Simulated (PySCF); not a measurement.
The aim was a calculation of OSn, charge -1, doublet, geometry from GFN2-xTB (such geometries of metal compounds can be far from the true shape) (a state made from the parent by changing its charge; the spin is typed, not shown lowest) (core potentials on Sn) with WB97X/def2-TZVP in PySCF.

Here is a job for PySCF.
```python
from pyscf import gto, scf, dft

mol = gto.Mole()
mol.atom = '''
    Sn   -0.00000000   -0.00000000   -0.26680008
    O     0.00000000    0.00000000    1.66750052
'''
mol.basis = 'def2-tzvp'
mol.ecp = {'Sn': 'def2-tzvp'}
mol.charge = -1
mol.spin = 1
mol.verbose = 3
mol.build()

mf = dft.UKS(mol)
mf0 = mf
mf = mf0.density_fit(auxbasis='def2-universal-jkfit')
mf0.xc = 'wb97x'
mf.kernel()
mf.analyze()
```

The log (banner, timings and long lists left out):

```
SCF not converged.
SCF energy = -288.714889673796 after 50 cycles  <S^2> = 0.75066304  2S+1 = 2.0006629
**** MO energy ****
                             alpha | beta                alpha | beta
MO #1   energy= -18.351224546801   | -18.3454936467885  occ= 1 | 1
MO #2   energy= -4.65258501930597  | -4.65176782141102  occ= 1 | 1
MO #3   energy= -3.03894027742171  | -3.03811598845871  occ= 1 | 1
MO #4   energy= -3.03608140793195  | -3.03460777651743  occ= 1 | 1
MO #5   energy= -3.02939692949801  | -3.02898773130752  occ= 1 | 1
MO #6   energy= -0.716138788010132 | -0.714570506965605 occ= 1 | 1
MO #7   energy= -0.709267158001622 | -0.70654050309418  occ= 1 | 1
MO #8   energy= -0.708998009014875 | -0.706195370777053 occ= 1 | 1
MO #9   energy= -0.703888652946747 | -0.702787911174643 occ= 1 | 1
MO #10  energy= -0.701499338464509 | -0.699607019034095 occ= 1 | 1
MO #11  energy= -0.541047227681016 | -0.531379182949468 occ= 1 | 1
MO #12  energy= -0.178333367626529 | -0.167352450828986 occ= 1 | 1
MO #13  energy= -0.0278736142705532 | -0.0196226757495675 occ= 1 | 1
MO #14  energy= -0.0272727673227249 | -0.0189286080304438 occ= 1 | 1
MO #15  energy= -0.0263712399153449 | -0.0125742373174008 occ= 1 | 1
MO #16  energy= 0.0792839876725925 | 0.0921719106506402 occ= 1 | 0
MO #17  energy= 0.0798171978238524 | 0.0990982339434569 occ= 0 | 0
MO #18  energy= 0.14944536562469   | 0.156316301473662  occ= 0 | 0
MO #19  energy= 0.239770776072531  | 0.248647321208075  occ= 0 | 0
MO #20  energy= 0.240487498321445  | 0.251953048861115  occ= 0 | 0
MO #21  energy= 0.281855963730631  | 0.291186666444503  occ= 0 | 0
MO #22  energy= 0.331014447227791  | 0.347336182287787  occ= 0 | 0
MO #23  energy= 0.332825257219145  | 0.349690007013614  occ= 0 | 0
MO #24  energy= 0.341215160296707  | 0.350332625285087  occ= 0 | 0

WARN: Weak orthogonality for localized orbitals 2.3926404930743156e-09

WARN: Weak orthogonality for localized orbitals 2.3926404930743156e-09

WARN: System has nonzero charge -1; the dipole moment is origin-dependent.
Location of origin: [0. 0. 0.]

Dipole moment(X, Y, Z, Debye):  0.00000, -0.00000, -3.33967
```

Find the mistake and give the fix.

xc was set on the first object after density_fit() had made a second one. The second object, the one that ran, kept the default functional (LDA,VWN), so the log is not that of WB97X. Here that LDA run also fails to converge: `SCF not converged.` Mend: set xc on the object that runs, or ahead of density_fit(). The mended job below also leaves out density fitting.
```diff
 mf = dft.UKS(mol)
-mf0 = mf
-mf = mf0.density_fit(auxbasis='def2-universal-jkfit')
-mf0.xc = 'wb97x'
+mf.xc = 'wb97x'
 mf.kernel()
```
The mended run converges to -289.57786 Eh.
